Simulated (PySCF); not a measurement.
Magnetic shielding above rings: a mixed set.

Probes without a nucleus sit at each ring's centroid and 1 Å off its mean plane on both sides; NICS is minus the shielding there, NICSzz its component along the normal. Level: GIAO PBE0/pcSseg-1 (PySCF, non-relativistic, gas phase) on the GFN2-xTB geometries, one conformer each. Atom numbers follow the mapped SMILES.

Task: Order these rings by mean NICS(1)zz, lowest (most negative) first (ppm).
A. ring C3–C4–C5–S8–C9 in `[CH2:1]=[CH:2][c:3]1[cH:4][c:5]([O:6][CH3:7])[s:8][c:9]1[SiH3:10]`
B. ring C2–C3–C4–C7 in `[CH2:1]=[C:2]1[CH:3]=[C:4]([O:5][SiH3:6])/[C:7]1=[CH:8]\[S:9][CH3:10]`
C. ring C6–C7–C8–C9–O10 in `[CH3:1][C@@H:2]1[CH2:3][S:4][Si@@H:5]1[c:6]1[cH:7][cH:8][cH:9][o:10]1`
D. ring C2–N3–N4–C5–C6–N8 in `[CH3:1][c:2]1[n:3][n:4][cH:5][c:6]([SiH3:7])[n:8]1`
E. ring C2–C3–C4–C5–C7–C10 in `[CH3:1][c:2]1[cH:3][cH:4][c:5]([SH:6])[c:7]([O:8][SiH3:9])[cH:10]1`

Result: C (-28.0), D (-25.6), E (-24.2), A (-19.0), B (2.8).

| SMILES | ring | NICS(0) | NICS(1) | NICS(1)zz | HOMA | rms pucker (Å) | ring atoms with four or more neighbours |
| --- | --- | --- | --- | --- | --- | --- | --- |
| C[C@@H]1CS[Si@@H]1c1ccco1 | 5-membered ring with O; formal bonds all aromatic | -11.8 | -10.9 | -28.0 | 0.50 | 0.00 | 0 |
| Cc1nncc([SiH3])n1 | 6-membered ring with 3 N; formal bonds all aromatic | -2.8 | -10.6 | -25.6 | 0.98 | 0.00 | 0 |
| Cc1ccc(S)c(O[SiH3])c1 | 6-membered carbocycle; formal bonds all aromatic | -9.1 | -10.5 | -24.2 | 0.99 | 0.00 | 0 |
| C=Cc1cc(OC)sc1[SiH3] | 5-membered ring with S; formal bonds all aromatic | -10.6 | -9.3 | -19.0 | 0.73 | 0.00 | 0 |
| C=C1C=C(O[SiH3])/C1=C\SC | 4-membered carbocycle; formal bonds 1 double, 3 single | -1.0 | -2.9 | 2.8 | -0.69 | 0.00 | 0 |

NICS(0) gives another order. The isotropic NICS(1) gives the same order. Over the 5 rings with a HOMA value its correlation coefficient with NICS(1)zz is -0.91. HOMA uses Krygowski's 1993 parameters. NICS(1) and NICS(1)zz are means over the two faces.

Run times: 5 timed runs behind this (PBE0/pcSseg-1 NMR shielding; inputs of 15 to 20 atoms) took 61 s to 1.9 min of wall time each (median 74 s), on one thread of Arm Neoverse V1 (where recorded). Some hosts were shared, so the times are rough.
